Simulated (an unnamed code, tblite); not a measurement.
Spin states of trans-Ru(SiCl3)2(CO)4 (Si₂RuC₄Cl₆O₄), formally d⁶, each relaxed with r2SCAN-D4/def2-SVP in the unnamed code. Electronic energies in the gas phase.

In the def2 sets Ru takes a core potential, while STO-3G treats all electrons; there is no spin–orbit coupling. The xTB rows come from tblite. B3LYP takes the VWN-RPA correlation. Single mean-field runs in def2-TZVP are fitted with def2-universal-jkfit. The name describes the singlet; other states may take another shape.

Singlet geometry (Ci within 0.1 Å):

```xyz
17

Ru    0.001   -0.001    0.000
Si    1.046    1.409   -1.718
Cl    0.972    0.610   -3.638
Cl    0.204    3.307   -1.860
Cl    3.067    1.724   -1.317
Si   -1.047   -1.408    1.718
Cl   -0.199   -3.302    1.877
Cl   -0.988   -0.597    3.633
Cl   -3.065   -1.733    1.308
C     1.583   -1.135   -0.018
O     2.510   -1.799   -0.027
C    -1.582    1.132    0.017
O    -2.510    1.796    0.027
C    -0.825   -1.128   -1.356
O    -1.309   -1.789   -2.149
C     0.828    1.127    1.355
O     1.313    1.787    2.148
```

Triplet geometry (Cs within 0.1 Å):

```xyz
17

Ru    0.203    0.291    0.068
Si    0.363    0.013   -2.339
Cl    1.302   -1.730   -2.928
Cl   -1.423    0.120   -3.370
Cl    1.543    1.596   -2.995
Si   -0.461   -0.496    2.266
Cl    0.382    0.851    3.609
Cl   -2.494   -0.521    2.627
Cl    0.265   -2.369    2.750
C     1.037    2.032    0.412
O     1.346    3.119    0.593
C    -0.824   -1.686   -0.336
O    -1.930   -1.963   -0.557
C     1.908   -0.664    0.269
O     2.916   -1.187    0.392
C    -1.546    1.073   -0.161
O    -2.587    1.525   -0.299
```

Only these spin states were relaxed. A quintet, which d6 allows, wasn't run and may lie lower.

| level | triplet − singlet (kJ/mol) | lowest of these |
| --- | --- | --- |
| GFN1-xTB | 261.1 | singlet |
| HF/STO-3G | 204.8 | singlet |
| LDA (SPW92)/def2-TZVP | 276.7 | singlet |
| PBE-D4/def2-TZVP | 262.7 | singlet |
| r2SCAN-D4/def2-TZVP | 270.0 | singlet |
| B3LYP-D4/def2-TZVP | 280.5 | singlet |
| PBE0-D4/def2-TZVP | 293.8 | singlet |
| ωB97M-V/def2-TZVP | 316.2 | singlet |

```
  state  donor atoms  mean metal–ligand distance (Å)  range (Å)  Mulliken spin on the metal (PBE0)
singlet            6                           2.117  1.95–2.46                                  0
triplet            6                           2.163  1.93–2.43                               0.72
```

⟨S²⟩ at PBE0-D4/def2-TZVP: singlet 0.00 (pure 0.00), triplet 2.01 (pure 2.00).

Change of the triplet − singlet gap on mixing in exact exchange, in kJ/mol: PBE to PBE0 (25 % exact exchange) 31.1.

The xTB methods have no spin-polarisation term.

Run times (inputs of 17 atoms; wall time, on AMD EPYC 7R13): PBE-D4/def2-TZVP single point in the unnamed code (2 runs), 13 to 14 s each on one NVIDIA H100 GPU, with 2 threads; r2SCAN-D4/def2-TZVP single point in the unnamed code (2 runs), 14 to 24 s each on one NVIDIA H100 GPU, with 2 threads; r2SCAN-D4/def2-SVP relaxation in the unnamed code (2 runs), 37 s to 8.1 min each on one NVIDIA H100 GPU, with 2 threads. The times give a sense of scale, and aren't a controlled comparison. The hosts and some GPUs were shared, so the times are rough. The unnamed code was a development build.
